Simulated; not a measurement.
`[CH2]C[SiH2]F` radical. Charge 0, multiplicity 2.

| atom | x (Å) | y (Å) | z (Å) |
| --- | --- | --- | --- |
| C1 | 1.114 | -0.417 | 0.902 |
| C2 | -0.181 | -0.740 | 0.278 |
| Si3 | -0.631 | 0.745 | -0.780 |
| F4 | -2.036 | 0.520 | -1.524 |
| H5 | 1.160 | 0.132 | 1.834 |
| H6 | 2.044 | -0.627 | 0.392 |
| H7 | -0.129 | -1.623 | -0.366 |
| H8 | -0.976 | -0.896 | 1.015 |
| H9 | -0.765 | 1.952 | 0.072 |
| H10 | 0.400 | 0.954 | -1.824 |

What are the harmonic wavenumbers in cm⁻¹ at PBE0-D4/def2-TZVP (finite differences of forces, unscaled)? (Estimate.)

The calculation gave: 103, 151, 229, 286, 509, 514, 702, 727, 771, 856, 909, 952, 956, 1092, 1122, 1237, 1430, 1468, 2238, 2245, 3049, 3109, 3173, 3277.

Is this a minimum?

Yes, all 24 modes are real.

Give the ideal-gas thermochemistry at 298.15 K and 1 bar (rigid rotor, harmonic oscillator; point group Cs, symmetry number 1).

Zero-point energy 186.1 kJ/mol; H(298) − E = 204.7 kJ/mol; entropy 325.2 J/(mol·K), of which translation 163.1, rotation 105.2, vibration 51.1, electronic 5.8; G(298) − E = 107.8 kJ/mol.

Wall-clock times of runs on this molecule (10 atoms): PBE0-D4/def2-TZVP relaxation, 31 s; PBE0-D4/def2-TZVP vibrational analysis, 2.8 min. They ran on 4 threads of Arm Neoverse N1. The hosts were shared with other jobs. The program was a development build.
